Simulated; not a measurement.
`B[SiH2][GeH3]` + `CB(N)Cl` → `N[SiH2][GeH3]` + `BB(C)Cl` at 298.15 K and 1 bar (redistribution).

Program: an electronic-structure code. Geometries: PBE0-D4/def2-TZVP. ΔE: electronic, gas phase. CBS: MP2 limit from def2 TZ/QZ plus the TZ coupled-cluster correction, frozen cores. This one scheme is used for every species. For Ge outer-core shells are correlated without core-valence functions, which leaves a few kJ/mol of doubt a bond. Scalar relativity is left out up to krypton. Each species was taken in one conformer, which may not be the lowest.

```tsv
species	CCSD(T)/CBS energy (Eh)	H − E (kJ/mol)	S (J/(mol·K))
`B[SiH2][GeH3]`	-2394.14795	178.4	345.5
`CB(N)Cl`	-580.44617	199.6	306.3
`N[SiH2][GeH3]`	-2424.12162	193.9	339.7
`BB(C)Cl`	-550.43734	179.5	324.6
```

H − E and S are ideal-gas, rigid-rotor, harmonic terms from PBE0-D4/def2-TZVP, for one conformer and one mirror image of each species. 1 Eh = 2625.50 kJ/mol, R = 8.31446 J/(mol·K).

Task: By hand: ΔE, ΔH, ΔS and ΔG.

Result: ΔE = (-2424.12162) + (-550.43734) − (-2394.14795) − (-580.44617) = 0.03516 Eh = 92.3 kJ/mol. Δ(H − E) = 193.9 + 179.5 − 178.4 − 199.6 = -4.6, so ΔH = 87.7 kJ/mol. ΔS = 339.7 + 324.6 − 345.5 − 306.3 = 12.5 J/(mol·K). ΔG = 87.7 − 298.15 × (12.5)/1000 = 84.0 kJ/mol.

Task: By hand: the equilibrium constant, and the temperature at which ΔG would vanish if ΔH and ΔS stayed fixed.

Result: log₁₀ K = −ΔG/(RT ln 10) = -14.7. ΔG = 0 at ΔH/ΔS = 7016 K, far beyond where these terms or the molecules hold.

The number of gas molecules stays the same, so ΔS is small and ΔH decides. A doubt of 5 kJ/mol in ΔE shifts log₁₀ K by 0.9 here. Other conformers and mirror images would add mixing entropy, several J/(mol·K) or more a flexible species. These are equilibria of isolated gas molecules and say nothing of rates. Largest T1 diagnostic: 0.013 (customary marks: 0.02 for closed shells, 0.045 for open ones).

Wall times of runs on species here (9 to 10 atoms): PBE0-D4/def2-TZVP relaxation (4 runs), 18 to 60 s each; PBE0-D4/def2-TZVP vibrational analysis (4 runs), 91 s to 2.6 min each. They ran on 2 threads of AMD EPYC 7R13 or Arm Neoverse V1. The hosts were shared, and the program was a development build.
